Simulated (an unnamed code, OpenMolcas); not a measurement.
**Exact exchange and the dipole moment of C3H2F4 (2,3,3,3-tetrafluoropropene)**

C3H2F4 has 9 atoms, charge 0, and is taken as a singlet. As SMILES, `C=C(F)C(F)(F)F`. The coordinates come from a PBE0-D4/def2-TZVP relaxation.

The dipole moment y, in D, basis def2-SVP; a is the functional's share of exact exchange. Programs: unnamed code, OpenMolcas 26.06.

| functional | program | a | y (D) |
| --- | --- | --- | --- |
| revPBE | OpenMolcas | 0 | 1.66 |
| r2SCAN | OpenMolcas | 0 | 1.89 |
| B3LYP | OpenMolcas | 0.2 | 1.94 |
| PBE0 | unnamed code | 0.25 | ? |
| BHLYP | OpenMolcas | 0.5 | 2.24 |

Question: Fit y = c + s·a to the known rows and predict PBE0.

Answer: 
1. Means of the 4 rows: a = 0.1750, y = 1.933.
2. Σ(Δa)² = 0.1675, Σ(Δa·Δy) = 0.15525, so the slope is 0.15525/0.1675 = 0.92687.
3. Intercept: 1.933 − (0.92687) × 0.1750 = 1.771. The largest residual of the fit is 0.12.
4. PBE0: 1.771 + (0.92687) × 0.25 = 2.00 D.

The run gave 2.00 D, so the prediction is off by 0.00 D: they agree to the digits shown. More exact exchange makes the molecule more polar here. The rows mix families of semi-local functionals, which the line can't see.

Wall time of the runs with 9 atoms in the input: unnamed code, 17 s on one thread of Arm Neoverse V1. Each time covers all that its run computed. The hosts were shared with other jobs. The unnamed code was a development build.
